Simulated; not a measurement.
The numbers below are computed, except where a source is named.
Q: Coulomb parameter of the 3d shell of the copper ion Cu3+ in the model configuration [Ar] 3d7 4s1, as a second difference U = [E(n + 0.5) + E(n - 0.5) - 2 E(n)] / (0.5)^2 with all orbitals relaxed. "Bare": the charge of the atom changes with n. "Screened": the 4s shell takes up the change at fixed total charge, which measures U(3d,3d) + U(4s,4s) - 2 U(3d,4s). Code: a radial shooting solver on a logarithmic mesh with Libxc functionals. Model: Dirac Kohn-Sham, PBEsol, spin-unpolarised, spherical densities, point nucleus; open shells are shared between the two j in proportion to 2j + 1. Estimate both.

A: U(bare) = 21.921 eV, U(screened by 4s) = 5.632 eV.

Time and hardware: 5 timed runs behind this took 0.13 to 0.14 s of wall time each (median 0.14 s), on one thread of Arm Neoverse N1. The hosts were shared, so the times are rough.
